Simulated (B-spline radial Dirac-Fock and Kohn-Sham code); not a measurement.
These are calculated numbers from a radial atomic solver; the model is Dirac-Fock (average of configuration) total-energy differences with a finite nucleus, the Breit interaction including its frequency dependence, and self-energy and vacuum-polarisation corrections. Free neutral atoms.

Q: Order these X-ray lines by photon energy, lowest first.
A. Es Lγ6
B. Bk Lβ2
C. Cm Lγ4
D. Nb Kβ1
E. No Lη
F. Pa Lγ4

A: B (18531.6 eV), D (18619.7 eV), E (20572.1 eV), F (20915.9 eV), C (24289.8 eV), A (25716.9 eV).
